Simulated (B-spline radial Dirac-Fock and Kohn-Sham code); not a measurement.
# X-ray scattering factor of Ba³⁷⁺

System: Ba³⁷⁺, [Ar] 3d1.

The computed values come from a radial atomic solver: Dirac-Fock orbitals of the configuration average with a finite nucleus. f₀ is the Fourier transform of the spherical electron density, S the Waller-Hartree incoherent function, and s = sin θ/λ.

| s (Å⁻¹) | f₀ | S |
| --- | --- | --- |
| 0 | 19.000 | 0.000 |
| 0.06 | 18.979 | 0.022 |
| 0.08 | 18.962 | 0.040 |
| 0.1 | 18.941 | 0.062 |
| 0.12 | 18.915 | 0.090 |
| 0.14 | 18.885 | 0.122 |
| 0.18 | 18.810 | 0.200 |
| 0.22 | 18.717 | 0.297 |
| 0.27 | 18.576 | 0.444 |
| 0.34 | 18.335 | 0.693 |
| 0.41 | 18.044 | 0.990 |
| 0.51 | 17.553 | 1.483 |
| 0.63 | 16.861 | 2.160 |
| 0.78 | 15.875 | 3.093 |
| 0.96 | 14.584 | 4.263 |
| 1.18 | 12.963 | 5.665 |
| 1.46 | 11.025 | 7.283 |
| 1.8 | 9.076 | 8.927 |
| 2.22 | 7.383 | 10.515 |
| 2.74 | 6.126 | 11.976 |
| 3.38 | 5.177 | 13.314 |
| 4.17 | 4.205 | 14.581 |
| 5.14 | 3.120 | 15.727 |

f₀ starts at the number of electrons, 19, and has fallen to half at s ≈ 1.73 Å⁻¹. The sum of ⟨r²⟩ over the electrons is 0.8029 bohr².
